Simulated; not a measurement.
## Molecular dynamics of Ir16CF2

Input file:

```yaml
accuracy: low
crystal:
  lattice:
    - [7.68, 0.0, 0.0]
    - [0.0, 5.43058, 0.0]
    - [0.0, 0.0, 18.072935]
  atoms:
    - { symbol: Ir, position: [0.25, 0.25, 0.0553314] }
    - { symbol: Ir, position: [0.75, 0.25, 0.0553314] }
    - { symbol: Ir, position: [0.25, 0.75, 0.0553314] }
    - { symbol: Ir, position: [0.75, 0.75, 0.0553314] }
    - { symbol: Ir, position: [0.0, 0.0, 0.1304517] }
    - { symbol: Ir, position: [0.5, 0.0, 0.1304517] }
    - { symbol: Ir, position: [0.0, 0.5, 0.1304517] }
    - { symbol: Ir, position: [0.5, 0.5, 0.1304517] }
    - { symbol: Ir, position: [0.25, 0.25, 0.205572] }
    - { symbol: Ir, position: [0.75, 0.25, 0.205572] }
    - { symbol: Ir, position: [0.25, 0.75, 0.205572] }
    - { symbol: Ir, position: [0.75, 0.75, 0.205572] }
    - { symbol: Ir, position: [0.0, 0.0, 0.2806924] }
    - { symbol: Ir, position: [0.5, 0.0, 0.2806924] }
    - { symbol: Ir, position: [0.0, 0.5, 0.2806924] }
    - { symbol: Ir, position: [0.5, 0.5, 0.2806924] }
    - { symbol: C, position: [0.7591168, 0.2633918, 0.4500914] }
    - { symbol: F, position: [0.6422755, 0.166585, 0.4932498] }
    - { symbol: F, position: [0.8759581, 0.3601985, 0.4932498] }
basis:
  ecutwfc: 420.0
kpoints:
  mp_grid: { grid: [2, 2, 1] }
hamiltonian:
  xc: pbe
  pseudopotentials: { kind: paw, paw: { folder: soft_1 } }
scf:
  occupations: { method: fermi_dirac, width: 0.05 }
  lower_state_search: "off"
md:
  timestep: 1
  n_steps: 500
  ensemble: nve
  initial_velocities: zero
  seed: 279524
  initial_site_velocities:
    - { site: 16, velocity: [0.0, 0.0, -0.012424] }
    - { site: 17, velocity: [0.0, 0.0, -0.012424] }
    - { site: 18, velocity: [0.0, 0.0, -0.012424] }
  constraints: [{ sites: [0, 1, 2, 3] }]
```

Run as:

```bash
$ dft run input.yaml --threads 4 --pin off --max-ram 10240MiB --backend cpu --events-out ev --progress --plain --runs-dir out
```

It starts from an unrelaxed structure (largest force component 1.15 eV/Å).

Output, in part (step lines):

```
md step     0: t =     0.00 fs  T =   206.3 K  F+E_penalty+E_count = -192838.83325905 eV  E_kin = 0.400009 eV  conserved = -192838.43325039 eV  (13 SCF iters)
md step     1: t =     1.00 fs  T =   207.0 K  F+E_penalty+E_count = -192838.83462194 eV  E_kin = 0.401362 eV  conserved = -192838.43325967 eV  (7 SCF iters)
md step     2: t =     2.00 fs  T =   208.5 K  F+E_penalty+E_count = -192838.83756714 eV  E_kin = 0.404281 eV  conserved = -192838.43328649 eV  (7 SCF iters)
md step     3: t =     3.00 fs  T =   210.6 K  F+E_penalty+E_count = -192838.84166622 eV  E_kin = 0.408341 eV  conserved = -192838.43332500 eV  (7 SCF iters)
md step     4: t =     4.00 fs  T =   213.0 K  F+E_penalty+E_count = -192838.84630379 eV  E_kin = 0.412937 eV  conserved = -192838.43336699 eV  (7 SCF iters)
md step     5: t =     5.00 fs  T =   215.3 K  F+E_penalty+E_count = -192838.85080613 eV  E_kin = 0.417402 eV  conserved = -192838.43340426 eV  (3 SCF iters)
md step     6: t =     6.00 fs  T =   217.2 K  F+E_penalty+E_count = -192838.85457471 eV  E_kin = 0.421145 eV  conserved = -192838.43342993 eV  (3 SCF iters)
md step     7: t =     7.00 fs  T =   218.6 K  F+E_penalty+E_count = -192838.85719578 eV  E_kin = 0.423756 eV  conserved = -192838.43343975 eV  (3 SCF iters)
[... lines left out ...]
md step   499: t =   499.00 fs  T =   979.6 K  F+E_penalty+E_count = -192840.33360124 eV  E_kin = 1.899314 eV  conserved = -192838.43428690 eV  (4 SCF iters)
md step   500: t =   500.00 fs  T =   974.2 K  F+E_penalty+E_count = -192840.32306011 eV  E_kin = 1.888896 eV  conserved = -192838.43416431 eV  (8 SCF iters)
```

The steps, from the saved trajectory:

```csv
time (fs),T (K),potential energy less start (eV),conserved less start (meV/atom)
0,206,0.000,0.00
16,221,-0.029,0.00
32,252,-0.089,0.00
48,291,-0.163,0.00
64,329,-0.238,-0.01
80,360,-0.299,-0.01
96,379,-0.334,-0.01
112,391,-0.358,0.00
128,459,-0.490,0.00
144,707,-0.971,-0.02
160,637,-0.836,-0.02
176,421,-0.416,-0.01
192,837,-1.224,-0.02
208,1133,-1.798,-0.03
224,796,-1.143,0.01
240,754,-1.062,0.00
256,1042,-1.620,-0.01
272,1380,-2.277,-0.03
288,1147,-1.825,-0.02
304,1079,-1.692,0.00
320,1264,-2.051,-0.04
336,981,-1.502,-0.03
352,737,-1.029,-0.01
368,932,-1.408,-0.03
384,1079,-1.692,-0.05
400,791,-1.133,-0.02
416,598,-0.760,-0.02
432,673,-0.905,-0.01
448,884,-1.316,-0.05
464,676,-0.910,-0.01
480,746,-1.047,-0.02
496,965,-1.473,-0.06
```

All steps were run. The conserved energy stayed within 0.064 meV per atom of its start (net change -0.048 meV per atom), so the integration is sound. A run of 0.5 ps of so small a system gives no equilibrium averages. Limits of this set-up: coarse k mesh, thin slab, slab without dipole correction, no dispersion correction for a molecule that may bind weakly, a typed lattice constant that wasn't relaxed here, low accuracy level.

Mean squared displacements from the first frame to the last: Ir 0.03 Å², C 12.82 Å², F 19.08 Å².

Last frame:

```xyz
19
Lattice="7.6800 0.0000 0.0000 0.0000 5.4306 0.0000 0.0000 0.0000 18.0729" Properties=species:S:1:pos:R:3
Ir 1.920 1.358 1.000
Ir 5.760 1.358 1.000
Ir 1.920 4.073 1.000
Ir 5.760 4.073 1.000
Ir 0.008 0.039 2.387
Ir 3.835 0.056 2.136
Ir -0.027 2.755 2.118
Ir 3.809 2.750 2.336
Ir 1.845 1.352 3.836
Ir 5.706 1.359 3.775
Ir 1.897 4.016 3.646
Ir 5.739 4.094 3.848
Ir 0.223 -0.124 5.302
Ir 3.860 0.110 4.938
Ir -0.167 2.452 5.029
Ir 3.758 2.817 5.087
C 8.690 -0.388 6.976
F 8.809 -1.580 7.670
F 9.857 0.270 7.247
```

The run took 45 min on 4 threads of Arm Neoverse V2, on a shared host, peak memory 2.6 GiB.
